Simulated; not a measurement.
Mulliken charges of C$_{2}$H$_{4}$FSi$_{2}$, SMILES `F[SiH2]C#C[SiH2]` radical from PBE/def2-TZVPP (PBE0-D4/def2-TZVP geometry).

| atom | x (Å) | y (Å) | z (Å) | charge (e) |
| --- | --- | --- | --- | --- |
| F1 | 0.332 | 0.941 | -2.925 | -0.277 |
| Si2 | 0.349 | 1.511 | -1.434 | 0.540 |
| C3 | 0.050 | 0.152 | -0.266 | -0.192 |
| C4 | -0.146 | -0.726 | 0.557 | -0.081 |
| Si5 | -0.449 | -2.135 | 1.640 | 0.189 |
| H6 | -0.730 | 2.515 | -1.313 | -0.068 |
| H7 | 1.681 | 2.100 | -1.181 | -0.068 |
| H8 | -1.716 | -1.983 | 2.395 | -0.021 |
| H9 | 0.717 | -2.420 | 2.509 | -0.021 |

By hand: the dipole of these point charges (1 e Å = 4.8032 D).

Σ q r = (-0.030, -0.040, 0.418) e Å, of length 0.421 e Å = 2.02 D.

How does the dipole of the full density compare? (Estimate.)

Computed: (-0.021, -0.024, 0.304) e Å, 1.47 D; the point charges give 1.37 times that, at 1° from its direction.

Point charges leave out the atoms' own dipoles, such as those of lone pairs, and Mulliken's split depends on the basis, so the two needn't agree.

Wall times of runs on this molecule (9 atoms): PBE0-D4/def2-TZVPP single point, 1.9 s; PBE0-D4/def2-TZVP relaxation, 10 s; PBE0-D4/def2-TZVP vibrational analysis, 48 s. They ran on 4 threads of AMD EPYC 9R45. The hosts were shared, so the times are rough. The program was a development build.
